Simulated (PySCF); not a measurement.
Run record: EPR job, `[GeH2][c]1ccccc1` [radical].

Method: UKS B3LYP, def2-TZVP with a decontracted core on Ge, pcH-1 on C H, non-relativistic, mean-field spin-orbit, GIAO (PySCF 2.14.0). Geometry: GFN2-xTB. The input is one job of a driver script: a line of settings, then coordinates in Å.

Command:
```bash
OMP_NUM_THREADS=1 python probes_run.py task.json out
```

Input:
```
{"job": {"kind": "epr", "basis": "pcH-1"}, "charge": 0, "multiplicity": 2}
Ge     2.735267    -0.372390    -0.296306
C      0.769086    -0.152910    -0.188570
C      0.168271     1.015581    -0.636739
C     -1.198257     1.189253    -0.515085
C     -1.978169     0.183040     0.031594
C     -1.388269    -0.995502     0.459164
C     -0.021286    -1.166299     0.336977
H      3.285619     1.052523     0.007805
H      3.100950    -1.108727     1.026463
H      0.780095     1.798709    -1.066237
H     -1.656663     2.108324    -0.851041
H     -3.046680     0.316047     0.119454
H     -1.995626    -1.781590     0.884931
H      0.444984    -2.086531     0.665423
```

Output:
```
UKS, coarse grid
  cycle   1  E = -2309.77422865  |g| = 1.34e+00
  cycle   2  E = -2309.64095766  |g| = 9.74e-01
  cycle   3  E = -2309.81400790  |g| = 4.37e-01
  cycle   4  E = -2309.87785153  |g| = 6.77e-02
  cycle   5  E = -2309.87936086  |g| = 4.23e-02
  cycle   6  E = -2309.88027099  |g| = 1.15e-02
  cycle   7  E = -2309.88034589  |g| = 2.79e-03
  cycle   8  E = -2309.88035103  |g| = 1.15e-03
  cycle   9  E = -2309.88035149  |g| = 6.14e-04
UKS, final grid
  cycle   1  E = -2309.88034781  |g| = 4.53e-04
  cycle   2  E = -2309.88034775  |g| = 5.78e-04
  cycle   3  E = -2309.88034790  |g| = 7.91e-05
  cycle   4  E = -2309.88034790  |g| = 4.77e-05
  cycle   5  E = -2309.88034791  |g| = 1.58e-05
E = -2309.88034791 Eh   <S^2> = 0.7525 (exact 0.7500)
g shifts (ppm)      1          2          3
  rmc          -148       -148       -148
  gc            -14         -4          9
  oz_so        -716      13324      16153
  total        -876      13172      16016
hyperfine (MHz)  atom isotope    a_iso     a_fc   dipolar eigenvalues
    0  73Ge    -240.75    -243.53    -61.19     30.46     30.73
    1   13C      32.27      31.99     -9.27     -5.26     14.53
    2   13C       5.32       5.39     -4.45     -3.58      8.03
    3   13C      -1.86      -1.85     -3.74      1.13      2.61
    4   13C       4.81       4.83     -4.67     -3.91      8.58
    5   13C      -2.11      -2.11     -3.72      1.15      2.57
    6   13C       4.78       4.86     -4.43     -3.55      7.99
    7    1H     103.03     102.88     -6.57      0.44      6.12
    8    1H     104.36     104.21     -6.56      0.45      6.11
    9    1H      -0.11      -0.12     -2.24     -0.15      2.39
   10    1H       2.47       2.47     -0.99     -0.08      1.06
   11    1H      -3.44      -3.44     -2.49     -0.40      2.89
   12    1H       2.43       2.43     -0.98     -0.08      1.06
   13    1H      -0.33      -0.34     -2.21     -0.12      2.33
```

rmc, gc and oz_so are the mass-correction, gauge-correction and orbital-Zeeman/spin–orbit parts of the g shift along its three principal axes; a_iso is the isotropic hyperfine coupling and a_fc its Fermi-contact part. The program numbers atoms from 0.

**Question.** Get g_iso from the total shifts.

**Answer.** Their mean is 9437 ppm; added to g_e = 2.002319 it gives 2.01176.

In short: ⟨S²⟩ 0.753; g_iso 2.0118.

Isolated species at its GFN2-xTB geometry (one conformer only). Scalar relativity, which matters for contact couplings of copper and heavier atoms, is left out.

**Question.** How long does this job take on one thread, Arm Neoverse V2 (aarch64), shared host with 96 logical CPUs at a one-minute load of 28? And the peak memory of the process?

**Answer.** About 2.7 min (density and orbital grids were written too), with 1.3 GiB resident at the peak, the Python interpreter and its libraries included.
Labels such as C1 count atoms from 1, the log's own numbers from 0.
